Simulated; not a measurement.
The krypton ion Kr+, configuration [Ar] 3d10 4s2 4p5.

Method: scalar-relativistic Kohn-Sham, r2SCAN, spin-polarised, spherical densities, finite nucleus; open shells are filled with parallel spins first; meta-GGA in the generalised Kohn-Sham scheme; Fermi nuclear charge, rms radius 4.1884 fm; computed with a radial shooting solver on a logarithmic mesh with Libxc functionals.

Energy parts (hartree):
| part | energy |
|---|---|
| total | -2790.19793 |
| kinetic | 2854.13204 |
| electron-nucleus | -6714.98849 |
| Hartree | 1167.18605 |
| exchange-correlation | -96.52753 |

Orbitals (lengths in bohr, moments of r in powers of bohr; <r^-3> diverges for s and p1/2):
orbital,occ.,eigenvalue (hartree),<1/r>,<r>,<r^2>,<r^-3>
1s up,1,-522.0833,36.76,0.04149,0.002320,-
1s down,1,-522.0789,36.76,0.04149,0.002320,-
2s up,1,-69.49549,8.180,0.1833,0.03964,-
2s down,1,-69.49461,8.180,0.1833,0.03964,-
2p up,3,-61.41645,7.984,0.1601,0.03137,1496
2p down,3,-61.41313,7.984,0.1601,0.03137,1496
3s up,1,-10.38056,2.707,0.5290,0.3217,-
3s down,1,-10.37678,2.706,0.5291,0.3216,-
3p up,3,-7.77714,2.549,0.5398,0.3408,222.0
3p down,3,-7.77253,2.549,0.5397,0.3406,222.0
3d up,5,-3.48658,2.270,0.5556,0.3804,26.84
3d down,5,-3.48051,2.272,0.5548,0.3789,26.88
4s up,1,-1.30322,0.8604,1.544,2.717,-
4s down,1,-1.26044,0.8591,1.548,2.735,-
4p up,3,-0.75238,0.7231,1.815,3.801,20.11
4p down,2,-0.71237,0.7188,1.829,3.869,19.87

The highest occupied level is 4p down at -19.384 eV. Summed over all electrons, <r^2> = 31.35 bohr^2, which gives a Langevin (diamagnetic) susceptibility term of -24.8 x 10^-6 cm^3/mol. For comparison, the ionisation energy in NIST's Atomic Spectra Database is 24.360 eV (measured). In exact Kohn-Sham theory the highest level is minus the ionisation energy, but local and semilocal functionals leave it too shallow, through self-interaction and a potential that decays too fast; potentials with the right tail come closer. The electron density at the nucleus is 5.01e+04 e/bohr^3 (large components only). Spin moment in Bohr magnetons: 1. The spin density at the nucleus is 0.1728 e/bohr^3 (1s -0.2391, 2s 0.1239, 3s 0.2543, 4s 0.0337).

Cost: the run behind this took 0.22 s of wall time on one thread (processor not recorded).
